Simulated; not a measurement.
Values are calculated unless marked as measured or tabulated.
Se6+, 28 electrons, occupied as [Ar] 3d10 (the NIST ground configuration). Code: a radial shooting solver on a logarithmic mesh with Libxc functionals. Model: scalar-relativistic Kohn-Sham, PBE, spin-polarised, spherical densities, finite nucleus; Fermi nuclear charge, rms radius 4.14 fm.

Unscreened Slater integrals over Kohn-Sham orbitals (eV). They are taken over the spin-up orbitals.

integral    value
F0(3d,3d)  40.594
F2(3d,3d)  19.403
F4(3d,3d)  12.198
F0(3d,3p)  41.038
F2(3d,3p)  19.714
G1(3d,3p)  23.906
G3(3d,3p)  14.797
F0(3d,3s)  41.480
G2(3d,3s)  18.241
F0(3d,2p)  55.089
F2(3d,2p)  12.136
G1(3d,2p)  9.6309
G3(3d,2p)  5.4888
F0(3p,3p)  41.879
F2(3p,3p)  21.009
F0(3p,3s)  42.307
G1(3p,3s)  27.995
F0(3p,2p)  56.691
F2(3p,2p)  11.773
G0(3p,2p)  4.5441
G2(3p,2p)  4.8265
F0(3s,3s)  42.790
F0(3s,2p)  56.883
G1(3s,2p)  4.7838
F0(2p,2p)  145.16
F2(2p,2p)  68.622

The calculation behind this took 0.14 s (wall time) on one thread (processor not recorded).
